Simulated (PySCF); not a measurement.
Computed with PBE-D3(BJ)/def2-TZVP // PBE-D3(BJ)/def2-SVP (PySCF). Gas-phase values, no solvent. One relaxed conformer stands for a flexible species; it need not be the lowest. 

Reference species: [Zr(NH2)(OCH3)3] (neutral, multiplicity 1).

| Property | Result |
|---|---|
| LUMO | -0.65 eV |
| mean distance from the central atom to its bonded neighbours | 1.976 Å |

Changed species: [Zr(NH2)3(OCH3)] (1 of 4 NH2 replaced by OCH3; the reference has 3 of 4 NH2 replaced by OCH3).

**Question.** What does the change do to the LUMO and mean distance from the central atom to its bonded neighbours?

**Answer.** the LUMO falls by 0.03 eV, to -0.68 eV; the mean distance from the central atom to its bonded neighbours increases by 0.056 Å, to 2.032 Å.
